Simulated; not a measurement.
# Abstraction of F: CF4 + SiH(SiH2)F2 → CF3 + Si2H3F3

Gas-phase species: CF4 (tetrafluoromethane) `FC(F)(F)F`, singlet; SiH(SiH2)F2, doublet; CF3 (trifluoromethyl radical) `F[C](F)F`, doublet; Si2H3F3 `F[SiH2][SiH](F)F`, singlet. A radical takes F: the energy is the difference in strength between the C–F bond broken and the Si–F bond made.

Shapes, held fixed at every level: PBE0-D4/def2-TZVP. Flexible molecules stand in one conformer, not always the lowest. Programs: an electronic-structure code. Electronic energies: no zero-point or thermal term.

```
               level                    kind  ΔE (kJ/mol)  less CCSD(T)/CBS estimate
       HF/def2-TZVPP            Hartree–Fock        -78.6                      -15.7
r2SCAN-D4/def2-TZVPP                meta-GGA        -56.8                       +6.1
  wB97X-V/def2-TZVPP  range-separated hybrid        -62.2                       +0.7
   B2PLYP/def2-TZVPP           double hybrid        -69.3                       -6.4
  CCSD(T)/def2-TZVPP   coupled cluster or CI        -54.4                       +8.5
     CCSD/def2-TZVPP   coupled cluster or CI        -57.0                       +5.9
CCSD(T)/CBS estimate   coupled cluster or CI        -62.9                        0.0
```

The highest level, CCSD(T)/CBS estimate, gives ΔE = -62.9 kJ/mol; the levels span -78.6 to -54.4. The column of differences is taken from that level and isn't an error. No measured value is set beside it here. Open shells run unrestricted. The CBS estimate extrapolates MP2 from def2-TZVPP and def2-QZVPP and adds CCSD(T) − MP2 in the triple-zeta set, cores frozen.

Cost: 23 timed runs behind this (inputs of 4 to 8 atoms) took 2.4 s to 2.3 min of wall time each (median 6.5 s), on 2 to 4 threads of AMD EPYC 7R13 or Arm Neoverse V2 (where recorded), plus one NVIDIA H100 GPU for one of the runs. Some hosts and some GPUs were shared with other jobs. The program was a development build.
